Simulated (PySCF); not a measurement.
Isomers of C7H8O2Si, one GFN2-xTB conformer each. Single-point energies are computed at PBE0/pcSseg-1 (PySCF, gas phase, no added dispersion term), electronic only.

```json
{"SMILES": "C=C(C=O)[SiH2]c1ccco1", "GFN2-xTB relative energy (kcal/mol)": "67.7"}
{"SMILES": "C[C@@H]1[SiH2]C(=O)[C@H]1C#CC=O", "GFN2-xTB relative energy (kcal/mol)": "103.6"}
{"SMILES": "O=C1C=CC=C(C[SiH3])C1=O", "GFN2-xTB relative energy (kcal/mol)": "63.4"}
{"SMILES": "C=C=C(C#CC)C(=O)[SiH2]O", "GFN2-xTB relative energy (kcal/mol)": "81.8"}
{"SMILES": "C=CC(=O)C1=CC(=O)[SiH2]C1", "GFN2-xTB relative energy (kcal/mol)": "80.3"}
{"SMILES": "O=Cc1ccccc1O[SiH3]", "GFN2-xTB relative energy (kcal/mol)": "0.0"}
{"SMILES": "C=C=C([SiH2]C#CC)C(=O)O", "GFN2-xTB relative energy (kcal/mol)": "95.5"}
{"SMILES": "C=C=C(C#CC)[SiH2]C(=O)O", "GFN2-xTB relative energy (kcal/mol)": "105.5"}
```

Conformers: `[CH2:1]=[C:2]([CH:3]=[O:4])[SiH2:5][c:6]1[cH:7][cH:8][cH:9][o:10]1` with C1–C2–C3–O4 180°, C1–C2–Si5–C6 0°, C2–Si5–C6–C7 126°; `[CH3:1][C@@H:2]1[SiH2:3][C:4](=[O:5])[C@H:6]1[C:7]#[C:8][CH:9]=[O:10]` with C1–C2–Si3–C4 -127°, C2–Si3–C4–O5 -169°, Si3–C4–C6–C7 -132°, C1–C2–C6–C4 134°; `[O:1]=[C:2]1[CH:3]=[CH:4][CH:5]=[C:6]([CH2:7][SiH3:8])[C:9]1=[O:10]` with C5–C6–C7–Si8 -101°; `[CH2:1]=[C:2]=[C:3]([C:4]#[C:5][CH3:6])[C:7](=[O:8])[SiH2:9][OH:10]` with C2–C3–C7–O8 -4°, C3–C7–Si9–O10 -179°, C7–Si9–O10–H -1°; `[CH2:1]=[CH:2][C:3](=[O:4])[C:5]1=[CH:6][C:7](=[O:8])[SiH2:9][CH2:10]1` with C1–C2–C3–O4 -6°, C2–C3–C5–C6 -39°; `[O:1]=[CH:2][c:3]1[cH:4][cH:5][cH:6][cH:7][c:8]1[O:9][SiH3:10]` with O1–C2–C3–C4 0°, C7–C8–O9–Si10 0°; `[CH2:1]=[C:2]=[C:3]([SiH2:4][C:5]#[C:6][CH3:7])[C:8](=[O:9])[OH:10]` with C2–C3–Si4–C5 117°, C2–C3–C8–O9 -5°, C3–C8–O10–H 179°; `[CH2:1]=[C:2]=[C:3]([C:4]#[C:5][CH3:6])[SiH2:7][C:8](=[O:9])[OH:10]` with C2–C3–Si7–C8 -9°, C3–Si7–C8–O9 -96°, Si7–C8–O10–H -178°.

Task: What does PBE0/pcSseg-1 give for the same structures?

Result: 
```
                         SMILES  PBE0/pcSseg-1 E (Eh)  PBE0/pcSseg-1 (kcal/mol)  GFN2-xTB (kcal/mol)  point group
             O=Cc1ccccc1O[SiH3]            -710.85042                       0.0                  0.0           Cs
        O=C1C=CC=C(C[SiH3])C1=O            -710.78908                      38.5                 63.4           C1
          C=C(C=O)[SiH2]c1ccco1            -710.78491                      41.1                 67.7           C1
      C=CC(=O)C1=CC(=O)[SiH2]C1            -710.78363                      41.9                 80.3           C1
        C=C=C([SiH2]C#CC)C(=O)O            -710.74796                      64.3                 95.5           C1
        C=C=C(C#CC)C(=O)[SiH2]O            -710.73612                      71.7                 81.8      near Cs
        C=C=C(C#CC)[SiH2]C(=O)O            -710.72742                      77.2                105.5           C1
C[C@@H]1[SiH2]C(=O)[C@H]1C#CC=O            -710.71585                      84.4                103.6           C1
```

Both levels put the same isomer lowest; measured from each level's own lowest isomer, the values differ by up to 38.4 kcal/mol (C=CC(=O)C1=CC(=O)[SiH2]C1: 80.3 against 41.9). As drawn, the lowest has an aromatic ring and an Si–O bond, which the highest lacks; the highest has a four-membered ring, a C≡C bond and an Si–C bond, which the lowest lacks. Neighbours under 2.5 kcal/mol apart (C=C(C=O)[SiH2]c1ccco1 and C=CC(=O)C1=CC(=O)[SiH2]C1) can change places with a better method, another conformer or zero-point energy.

Task: Which frontier levels, dipoles and rotational constants go with these structures?

Result: 
| SMILES | HOMO (eV, PBE0/pcSseg-1) | LUMO (eV) | dipole (D) | A, B, C (MHz) |
| --- | --- | --- | --- | --- |
| O=Cc1ccccc1O[SiH3] | -7.17 | -1.80 | 4.44 | 1582, 914.5, 583.4 |
| O=C1C=CC=C(C[SiH3])C1=O | -7.22 | -3.75 | 5.07 | 2032, 830.3, 645.2 |
| C=C(C=O)[SiH2]c1ccco1 | -6.81 | -1.96 | 3.52 | 3114, 611.7, 548.0 |
| C=CC(=O)C1=CC(=O)[SiH2]C1 | -6.84 | -2.85 | 2.28 | 2393, 662.2, 538.8 |
| C=C=C([SiH2]C#CC)C(=O)O | -7.48 | -1.34 | 1.90 | 1550, 658.5, 562.8 |
| C=C=C(C#CC)C(=O)[SiH2]O | -7.07 | -2.13 | 3.52 | 1137, 886.0, 504.4 |
| C=C=C(C#CC)[SiH2]C(=O)O | -6.84 | -0.81 | 1.93 | 2081, 562.5, 481.5 |
| C[C@@H]1[SiH2]C(=O)[C@H]1C#CC=O | -7.09 | -2.02 | 4.55 | 1847, 590.3, 497.3 |

Time and hardware: 8 timed runs behind this (PBE0/pcSseg-1 NMR shielding; inputs of 18 atoms) took 38 to 90 s of wall time each (median 49 s), on one thread of various Arm Neoverse and Intel Xeon processors (where recorded). Some hosts were shared with other jobs, which can slow a run.
